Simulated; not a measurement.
Relaxation of [AlH(OH)]+ (start shape: bent 120). Method: frozen-core CCSD(T)/def2-TZVP, restricted.

Input:
```yaml
crystal:
  periodic: [false, false, false]
  atoms:
    - { symbol: Al, position_ang: [0.6873, 0.0, -0.5294] }
    - { symbol: H, position_ang: [2.0256, 0.0, 0.2433] }
    - { symbol: O, position_ang: [-0.9592, 0.0, 0.4212] }
    - { symbol: H, position_ang: [-1.7538, 0.0, -0.1351] }
basis:
  gaussian: { orbitals: def2-TZVP }
correlation:
  method: ccsd_t
scf:
  omitted_lower_state_checks: [cluster_reference, increment]
total_charge: 1
magnetization:
  spin_polarized: false
relax:
  f_tol: 0.004
  max_steps: 150
  escape_saddle: false
```

Output:

```
[...]
cycle   4  -8.23717857 eV  change    8.1e-3 eV  update   3.0e-3  0.08 s
cycle   5  -8.23686823 eV  change    3.1e-4 eV  update   1.4e-3  0.08 s
cycle   6  -8.23727195 eV  change   -4.0e-4 eV  update   3.3e-4  0.08 s
cycle   7  -8.23709976 eV  change    1.7e-4 eV  update   1.1e-4  0.08 s
cycle   8  -8.23707224 eV  change    2.8e-5 eV  update   2.9e-5  0.10 s
cycle   9  -8.23707493 eV  change   -2.7e-6 eV  update   8.5e-6  0.10 s
perturbative tasks: 0 of 660
perturbative tasks: 33 of 660
perturbative tasks: 66 of 660
perturbative tasks: 99 of 660
perturbative tasks: 132 of 660
perturbative tasks: 165 of 660
perturbative tasks: 198 of 660
perturbative tasks: 231 of 660
perturbative tasks: 264 of 660
perturbative tasks: 297 of 660
perturbative tasks: 330 of 660
perturbative tasks: 363 of 660
perturbative tasks: 396 of 660
perturbative tasks: 429 of 660
perturbative tasks: 462 of 660
perturbative tasks: 495 of 660
perturbative tasks: 528 of 660
perturbative tasks: 561 of 660
perturbative tasks: 594 of 660
perturbative tasks: 627 of 660
perturbative correction -0.24886459 eV, -0.0091456050 hartree
the calculation of the forces begins
relax step   7: F+E_penalty+E_count = -8655.10497820 eV  Δ(F+E_penalty+E_count) = -4.036e-2 eV  max|allowed force component| = 3.012e-1 eV/Å  Δτ_max = 0.1876 Å  (42 SCF iters, accepted)
these checks for a lower state are left out or cut short: starts, cluster_reference, orbital_swaps, neighbouring_geometries, increment
integrals: 0.06 GiB planned
575 factors; integrals over basis functions are off by at most 9.6e-4 eV
mean field: 0.11 GiB planned
mean field -8646.61675708 eV, -317.7573049354 hartree, gradient 6.2e-7 eV, S^2 0.000000; 0 other end points of the search recorded, 0 dependent functions left out
6 core orbitals not correlated
reference -8646.61675708 eV, -317.7573049354 hartree; 5, 5 occupied and 69, 69 virtual orbitals, 575 factors
densities: 0.23 GiB planned
second order -7.93434598 eV of doubles, -0.00000000 eV of singles
coupled cluster: 0.18 GiB planned
cycle   1  -7.98428316 eV  change   -5.0e-2 eV  update   6.7e-2  0.15 s
cycle   2  -8.18751222 eV  change   -2.0e-1 eV  update   2.2e-2  0.12 s
cycle   3  -8.25001108 eV  change   -6.2e-2 eV  update   1.2e-2  0.10 s
cycle   4  -8.24185578 eV  change    8.2e-3 eV  update   3.1e-3  0.12 s
cycle   5  -8.24153426 eV  change    3.2e-4 eV  update   1.4e-3  0.11 s
cycle   6  -8.24194362 eV  change   -4.1e-4 eV  update   3.3e-4  0.13 s
cycle   7  -8.24176919 eV  change    1.7e-4 eV  update   1.1e-4  0.12 s
cycle   8  -8.24174109 eV  change    2.8e-5 eV  update   3.0e-5  0.13 s
cycle   9  -8.24174367 eV  change   -2.6e-6 eV  update   8.4e-6  0.13 s
perturbative tasks: 0 of 660
perturbative tasks: 33 of 660
perturbative tasks: 66 of 660
perturbative tasks: 99 of 660
perturbative tasks: 132 of 660
perturbative tasks: 165 of 660
perturbative tasks: 198 of 660
perturbative tasks: 231 of 660
perturbative tasks: 264 of 660
perturbative tasks: 297 of 660
perturbative tasks: 330 of 660
perturbative tasks: 363 of 660
perturbative tasks: 396 of 660
perturbative tasks: 429 of 660
perturbative tasks: 462 of 660
perturbative tasks: 495 of 660
perturbative tasks: 528 of 660
perturbative tasks: 561 of 660
perturbative tasks: 594 of 660
perturbative tasks: 627 of 660
perturbative correction -0.24971196 eV, -0.0091767452 hartree
the calculation of the forces begins
relax step   8: F+E_penalty+E_count = -8655.10821271 eV  Δ(F+E_penalty+E_count) = -3.235e-3 eV  max|allowed force component| = 9.850e-2 eV/Å  Δτ_max = 0.0498 Å  (39 SCF iters, accepted)
these checks for a lower state are left out or cut short: starts, cluster_reference, orbital_swaps, neighbouring_geometries, increment
integrals: 0.06 GiB planned
575 factors; integrals over basis functions are off by at most 9.6e-4 eV
mean field: 0.11 GiB planned
mean field -8646.61541935 eV, -317.7572557748 hartree, gradient 2.0e-6 eV, S^2 0.000000; 0 other end points of the search recorded, 0 dependent functions left out
6 core orbitals not correlated
reference -8646.61541935 eV, -317.7572557748 hartree; 5, 5 occupied and 69, 69 virtual orbitals, 575 factors
densities: 0.23 GiB planned
second order -7.93602807 eV of doubles, -0.00000000 eV of singles
coupled cluster: 0.18 GiB planned
cycle   1  -7.98544683 eV  change   -4.9e-2 eV  update   6.7e-2  0.08 s
cycle   2  -8.18882480 eV  change   -2.0e-1 eV  update   2.2e-2  0.09 s
cycle   3  -8.25137372 eV  change   -6.3e-2 eV  update   1.2e-2  0.09 s
cycle   4  -8.24321791 eV  change    8.2e-3 eV  update   3.1e-3  0.07 s
cycle   5  -8.24289960 eV  change    3.2e-4 eV  update   1.4e-3  0.07 s
cycle   6  -8.24330849 eV  change   -4.1e-4 eV  update   3.3e-4  0.09 s
cycle   7  -8.24313347 eV  change    1.8e-4 eV  update   1.1e-4  0.12 s
cycle   8  -8.24310535 eV  change    2.8e-5 eV  update   3.0e-5  0.12 s
cycle   9  -8.24310802 eV  change   -2.7e-6 eV  update   8.4e-6  0.13 s
perturbative tasks: 0 of 660
perturbative tasks: 33 of 660
perturbative tasks: 66 of 660
perturbative tasks: 99 of 660
perturbative tasks: 132 of 660
perturbative tasks: 165 of 660
perturbative tasks: 198 of 660
perturbative tasks: 231 of 660
perturbative tasks: 264 of 660
perturbative tasks: 297 of 660
perturbative tasks: 330 of 660
perturbative tasks: 363 of 660
perturbative tasks: 396 of 660
perturbative tasks: 429 of 660
perturbative tasks: 462 of 660
perturbative tasks: 495 of 660
perturbative tasks: 528 of 660
perturbative tasks: 561 of 660
perturbative tasks: 594 of 660
perturbative tasks: 627 of 660
perturbative correction -0.24988188 eV, -0.0091829897 hartree
the calculation of the forces begins
mean field evaluation 96: about -8646.6142 eV, gradient 4.4e-2 eV
relax step   9: F+E_penalty+E_count = -8655.10840926 eV  Δ(F+E_penalty+E_count) = -1.966e-4 eV  max|allowed force component| = 2.266e-3 eV/Å  Δτ_max = 0.0115 Å  (37 SCF iters, accepted)
these checks for a lower state are left out or cut short: cluster_reference, increment
integrals: 0.06 GiB planned
575 factors; integrals over basis functions are off by at most 9.6e-4 eV
mean field: 0.11 GiB planned
mean field -8646.61541935 eV, -317.7572557748 hartree, gradient 2.0e-6 eV, S^2 0.000000; 1 other end points of the search recorded, 0 dependent functions left out
6 core orbitals not correlated
reference -8646.61541935 eV, -317.7572557748 hartree; 5, 5 occupied and 69, 69 virtual orbitals, 575 factors
densities: 0.23 GiB planned
second order -7.93602807 eV of doubles, -0.00000000 eV of singles
coupled cluster: 0.18 GiB planned
cycle   1  -7.98544683 eV  change   -4.9e-2 eV  update   6.7e-2  0.09 s
cycle   2  -8.18882480 eV  change   -2.0e-1 eV  update   2.2e-2  0.07 s
cycle   3  -8.25137372 eV  change   -6.3e-2 eV  update   1.2e-2  0.08 s
cycle   4  -8.24321791 eV  change    8.2e-3 eV  update   3.1e-3  0.08 s
cycle   5  -8.24289960 eV  change    3.2e-4 eV  update   1.4e-3  0.08 s
cycle   6  -8.24330849 eV  change   -4.1e-4 eV  update   3.3e-4  0.09 s
cycle   7  -8.24313347 eV  change    1.8e-4 eV  update   1.1e-4  0.09 s
cycle   8  -8.24310535 eV  change    2.8e-5 eV  update   3.0e-5  0.09 s
cycle   9  -8.24310802 eV  change   -2.7e-6 eV  update   8.4e-6  0.08 s
perturbative tasks: 0 of 660
perturbative tasks: 33 of 660
perturbative tasks: 66 of 660
perturbative tasks: 99 of 660
perturbative tasks: 132 of 660
perturbative tasks: 165 of 660
perturbative tasks: 198 of 660
perturbative tasks: 231 of 660
perturbative tasks: 264 of 660
perturbative tasks: 297 of 660
perturbative tasks: 330 of 660
perturbative tasks: 363 of 660
perturbative tasks: 396 of 660
perturbative tasks: 429 of 660
perturbative tasks: 462 of 660
perturbative tasks: 495 of 660
perturbative tasks: 528 of 660
perturbative tasks: 561 of 660
perturbative tasks: 594 of 660
perturbative tasks: 627 of 660
perturbative correction -0.24988188 eV, -0.0091829897 hartree
the calculation of the forces begins
Total energy: -8655.10840926 eV, -318.0693673970 hartree
Atom 0 at     0.651659     0.000001     0.011023 Å, force     0.001903    -0.000000    -0.000257 eV/Å
Atom 1 at     2.194586    -0.000001     0.035331 Å, force    -0.001393     0.000000     0.000440 eV/Å
Atom 2 at    -0.944772    -0.000000    -0.013460 Å, force    -0.002266    -0.000000    -0.001258 eV/Å
Atom 3 at    -1.901573    -0.000000    -0.032893 Å, force     0.001756     0.000000     0.001075 eV/Å
Dipole moment:     0.344126    -0.000000     0.003543 e Å
Checks for a lower state left out: cluster_reference, increment
```

Vibrations at the relaxed geometry, end of the output:

```
perturbative tasks: 231 of 660
perturbative tasks: 264 of 660
perturbative tasks: 297 of 660
perturbative tasks: 330 of 660
perturbative tasks: 363 of 660
perturbative tasks: 396 of 660
perturbative tasks: 429 of 660
perturbative tasks: 462 of 660
perturbative tasks: 495 of 660
perturbative tasks: 528 of 660
perturbative tasks: 561 of 660
perturbative tasks: 594 of 660
perturbative tasks: 627 of 660
perturbative correction -0.24988676 eV, -0.0091831691 hartree
the calculation of the forces begins
Total energy: -8655.10841804 eV, -318.0693677199 hartree
Atom 0 at     0.651659     0.000001     0.011022 Å, force     0.001850    -0.000000    -0.000259 eV/Å
Atom 1 at     2.194586    -0.000001     0.035331 Å, force    -0.001384     0.000000     0.000442 eV/Å
Atom 2 at    -0.944772    -0.000000    -0.013460 Å, force    -0.002224    -0.000000    -0.001257 eV/Å
Atom 3 at    -1.901573    -0.000000    -0.032893 Å, force     0.001758     0.000000     0.001075 eV/Å
Dipole moment:     0.344126    -0.000000     0.003544 e Å
Vibrations: 235.56 235.56 409.47 409.47 1074.68 2091.63 3955.90 cm⁻¹, zero-point energy 0.521494 eV
Checks for a lower state left out: cluster_reference, increment
```

Outcome: the intended bonds are there, in a shape that is linear; minimum. Bonds are judged by distance (1.2 times the sum of covalent radii, 1.32 for bridging hydrogen, 1.5 where pieces are held stiffly; atoms across a flat four-ring of two O, N, S or halogen bridges, and doubly bridged s-block atoms, are not joined).
